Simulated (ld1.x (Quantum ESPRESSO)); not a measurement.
Cutoff test, H, RRKJ

H (Z = 1), norm-conserving RRKJ (Kleinman–Bylander form), made with ld1.x (Quantum ESPRESSO) 7.5 (PBE, scalar-relativistic). Core none, reference 1s1. Waves: 1s (bound): rc 1.30 bohr; 2p channel at 0.15 Ry: rc 1.20 bohr. Local part: all-electron potential smoothed inside 1.30 bohr (lloc = -2). Core correction: none.

The pseudo-atom Hamiltonian at the reference potential is diagonalised in spherical Bessel functions j_l(qr) that vanish at 20 bohr, with q² up to the cutoff. All-electron valence levels (Ry): 1s -0.4772.

Question: How do the lowest levels (Ry) of each channel move with the cutoff, and are there ghosts?

Answer:

| cutoff (Ry) | s #1 | s #2 | p #1 | d #1 | f #1 | f #2 | Σ f·Δε (mRy) |
| --- | --- | --- | --- | --- | --- | --- | --- |
| 8 | -0.4236 | 0.0126 | 0.0294 | 0.0773 | 0.1194 | 0.2591 | 53.6 |
| 10 | -0.4378 | 0.0119 | 0.0294 | 0.0773 | 0.1194 | 0.2591 | 39.4 |
| 15 | -0.4573 | 0.0109 | 0.0294 | 0.0773 | 0.1194 | 0.2591 | 19.9 |
| 18 | -0.4661 | 0.0105 | 0.0294 | 0.0773 | 0.1194 | 0.2591 | 11.1 |
| 25 | -0.4727 | 0.0101 | 0.0294 | 0.0773 | 0.1194 | 0.2591 | 4.5 |
| 30 | -0.4752 | 0.0100 | 0.0294 | 0.0773 | 0.1194 | 0.2591 | 2.0 |
| 40 | -0.4769 | 0.0099 | 0.0294 | 0.0773 | 0.1194 | 0.2591 | 0.3 |
| 45 | -0.4771 | 0.0099 | 0.0294 | 0.0773 | 0.1194 | 0.2591 | 0.1 |
| 400 | -0.4772 | 0.0099 | 0.0294 | 0.0773 | 0.1194 | 0.2591 | 0.0 |

Result: no extra level below or beside the all-electron valence levels (s, p, d, f tested); 10 mRy is reached at 21 Ry and 1 mRy at 35 Ry.

Time and hardware: the calculation behind this needed 0.29 s of wall time on one thread (processor not recorded).
